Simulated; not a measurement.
Values are calculated unless marked as measured or tabulated.
All-electron atom: Cs11+ in [Ar] 3d10 4s2 4p5.75 4d8 4f0.25 (fractional occupations, a model configuration). Level of theory: scalar-relativistic Kohn-Sham, LDA (Slater exchange, Perdew-Wang correlation), spin-unpolarised, spherical densities, point nucleus (a radial shooting solver on a logarithmic mesh with Libxc functionals).

Normalised radial functions P(r) = r R(r), r in bohr:

```
   r/bohr * 3s, o 3d, + 4d (the largest magnitude, 2.08, reaches the edge; | marks zero, & curves that meet)
0.0009127                             & *
 0.001179                             & *
 0.001535                             &  *
 0.001983                             &  *
 0.002562                             &   *
 0.003336                             &    *
 0.004309                             &     *
 0.005566                             &      *
 0.007247                             &       *
 0.009362                             &        *
  0.01209                             &        *
  0.01562                             &        *
  0.02034                             &      *
  0.02628                             +o  *
  0.03394                            *|+o
   0.0442                      *      |+ o
  0.05709                 *           | +  o
  0.07375              *              |   +   o
  0.09603                *            |     +      o
    0.124                         *   |       +         o
   0.1602                             |        &             o
   0.2086                             |        +            *  o
   0.2695                             |    +                  o  *
   0.3482                            +|                  o   *
   0.4533                    +        |           o *
   0.5856              +              |     &
   0.7564             +               |*o
    0.985                 +           &
    1.272                      +      &
    1.644                          +  &
     2.14                            +&
    2.765                             &
```

3s: eigenvalue -1358.1 eV, 2 radial nodes at r = 0.0327, 0.135 bohr, <r> = 0.299 bohr, 90 % of the charge inside 0.439 bohr. 3d: eigenvalue -901.36 eV, 0 radial nodes, <r> = 0.273 bohr, 90 % of the charge inside 0.428 bohr. 4d: eigenvalue -251.68 eV, 1 radial node at r = 0.331 bohr, <r> = 0.781 bohr, 90 % of the charge inside 1.16 bohr.

The run behind this took 0.15 s of wall time on one thread of Arm Neoverse N1. The host was shared with other jobs.
